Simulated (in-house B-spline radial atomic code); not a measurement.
Atomic self-consistent-field run: Fr⁵⁺. Level of theory: Dirac-Kohn-Sham relativistic LDA, spherical fractional occupations, Fermi nucleus of rms radius 5.6951 fm; calculated with a B-spline radial code for spherical atoms.

Command:
```bash
python run_scf.py task.json out
```
Settings (nuclear radius in fm, mass in u):
```
Z                87
configuration    [Xe] 4f14 5d10 6s2 6p2
hamiltonian      dirac
method           lda_x_rel,vwn
spin_polarised   False
nucleus          fermi
rms_radius       5.6951
atomic_mass      223.01973
speed_of_light   137.035999084
```

Output (hartree, bohr):
```
 radial grid: 70 intervals, B-splines of order 8, outer radius 33.6842 bohr

 iter        energy (Eh)    residual
    1      -24238.939915    1.75e+00
    2      -24244.030628    2.62e-01
    3      -24245.197446    6.08e-02
    4      -24245.275405    2.61e-02
    5      -24245.282262    7.70e-03
    6      -24245.283559    1.32e-03
    7      -24245.283583    2.08e-04
    8      -24245.283584    1.56e-05
    9      -24245.283584    9.66e-08

 total energy                    -24245.28358
 kinetic                           28734.1525
 electron-nucleus                 -61654.6857
 Hartree                            9038.0899
 exchange-correlation               -362.8404

 first-order corrections (not in the total)
   Gaunt                            33.9998
   retardation                      -3.6067
   frequency dependence             -0.7398
   self-energy                      26.4698
   Uehling                          -6.0704
   Wichmann-Kroll                    0.3024
   recoil                            0.0348

 orbital      occ     eigenvalue          <r>       <r^2>       <1/r>       <r^4>     <1/r^3>       r_max    small
 1s1/2      2.000     -3689.2977     0.014879  0.00030874     110.665  2.6757e-07           -    0.009007  1.11e-01
 2s1/2      2.000      -676.6752    0.0617642  0.00458572      27.674 3.72612e-05           -     0.05303  2.59e-02
 2p1/2      2.000      -652.1695     0.050338  0.00319222     27.6328 2.16065e-05           -     0.03834  2.60e-02
 2p3/2      4.000      -546.8595     0.059838   0.0043617     21.2993 3.73387e-05     28581.5     0.04661  2.25e-02
 3s1/2      2.000      -168.5172     0.160488   0.0296204     10.1297  0.00132997           -      0.1492  8.82e-03
 3p1/2      2.000      -157.2426      0.15112   0.0267236     10.0459  0.00113679           -      0.1385  8.78e-03
 3p3/2      4.000      -133.3181     0.168327    0.032922     8.37569  0.00169652     6923.75       0.155  7.74e-03
 3d3/2      4.000      -114.8663     0.145537   0.0248559      8.2854  0.00108844     1228.24      0.1196  7.64e-03
 3d5/2      6.000      -109.8477     0.150703   0.0265229     7.92814  0.00122434     975.743      0.1241  7.37e-03
 4s1/2      2.000       -42.2529     0.351262    0.139442      4.3317   0.0279637           -      0.3333  3.13e-03
 4p1/2      2.000       -37.2346     0.350521    0.139977      4.2259   0.0288624           -      0.3296  3.03e-03
 4p3/2      4.000       -31.1678      0.38593     0.16924     3.64566   0.0419855     1767.06      0.3626  2.63e-03
 4d3/2      4.000       -22.9968     0.385525    0.171492     3.46289   0.0458114     289.791      0.3513  2.43e-03
 4d5/2      6.000       -21.8609     0.396509    0.181163     3.33696   0.0510159     224.395      0.3611  2.33e-03
 5s1/2      2.000       -10.0590     0.751333    0.631626     1.87499    0.564502           -      0.7061  9.36e-04
 5p1/2      2.000        -8.2020     0.788951    0.699756     1.76188    0.707075           -      0.7316  8.48e-04
 5p3/2      4.000        -6.8853     0.870703    0.851839      1.5494     1.04892     380.888      0.8047  7.16e-04
 4f5/2      6.000       -11.1264     0.394307     0.18374      3.0441   0.0624426     52.9226      0.3117  1.98e-03
 4f7/2      8.000       -10.8465     0.399997    0.188955     2.99657   0.0659495     49.8628      0.3161  1.94e-03
 5d3/2      4.000        -4.1824      1.00622      1.1523      1.3132     2.03866     48.5128      0.8917  5.35e-04
 5d5/2      6.000        -3.9958      1.03681     1.22318     1.26785     2.29767      37.021      0.9175  5.07e-04
 6s1/2      2.000        -2.8618      1.65724     3.05199    0.794671     13.0221           -        1.54  2.26e-04
 6p1/2      0.667        -2.3307      1.82841     3.72186    0.713577      19.554           -       1.684  1.87e-04
 6p3/2      1.333        -2.0922      1.99915      4.4425    0.644031     27.6485     69.9724       1.853  1.61e-04
```

Time taken, with all properties: 2.4 s on 1 thread of Arm Neoverse V1, with other jobs on the host.

For the Dirac Hamiltonian the kinetic term is c α·p + (β - 1)c².
